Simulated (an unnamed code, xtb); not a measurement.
C2H5F2In: where a starting geometry ends

The starting geometry of this gas-phase singlet has its atoms placed at random.

```yaml
atoms:
  - { symbol: C, position_ang: [-1.1898, 1.0208, 0.2591] }
  - { symbol: C, position_ang: [0.6439, 1.2486, 1.9431] }
  - { symbol: F, position_ang: [0.6244, -1.3116, -1.0540] }
  - { symbol: F, position_ang: [-1.3732, -0.8265, 1.2239] }
  - { symbol: In, position_ang: [0.6891, 0.2398, -0.0030] }
  - { symbol: H, position_ang: [-1.5689, 0.5979, -0.9256] }
  - { symbol: H, position_ang: [-0.6351, -1.3711, -0.0410] }
  - { symbol: H, position_ang: [0.4420, 0.5099, -2.1578] }
  - { symbol: H, position_ang: [-0.7115, 1.7046, 0.7320] }
  - { symbol: H, position_ang: [1.0937, -0.3053, -2.2969] }
```

Q: One run relaxed it with r2SCAN-D4/def2-SVP. What is a likely outcome?

A: It falls apart into C2H3F2In + H2. Distances that change by over a tenth: C1–H6 (1.31 → 1.10 Å), C1–H9 (0.96 → 1.10 Å), F3–In5 (1.87 → 2.11 Å), F4–In5 (2.63 → 2.36 Å), In5–H8 (2.19 → 4.11 Å). Contacts that open: C1–In5 (2.05 → 3.21 Å), In5–H9 (2.16 → 4.19 Å). Contacts that close: C1–C2 (2.50 → 1.32 Å), F4–H7 (1.56 → 1.01 Å), H8–H10 (1.05 → 0.76 Å).

The energy falls by 14.60 eV over 52 steps:

```tsv
step	E − E(last) (eV)
1	14.597
7	1.832
12	0.543
18	0.317
24	0.305
29	0.268
35	0.049
41	0.001
46	0.000
52	0.000
```

Final geometry (Å):

```xyz
10

C    -1.1377    2.1718    1.2242
C    -0.6867    1.2451    0.4067
F     1.3621   -1.6277   -0.6583
F    -0.8410   -2.2609   -0.5945
In    0.2066   -0.7242    0.8569
H    -1.1609    2.1645    2.3209
H     0.1257   -2.2003   -0.8899
H     0.7247    0.0543   -3.1451
H    -1.5479    3.0736    0.7376
H     0.9698   -0.3891   -2.5788
```

From the same start GFN2-xTB reaches the same bonding as this run.

From so rough a start the end depends on the optimiser's path, so another program may land elsewhere. No frequencies were run, so the end isn't proven a minimum. Atoms past krypton carry core potentials, without spin–orbit terms. Run with the unnamed code, 110 s on 2 threads of Intel(R) Xeon(R) Platinum 8375C CPU @ 2.90GHz (Ice Lake), on a shared host.
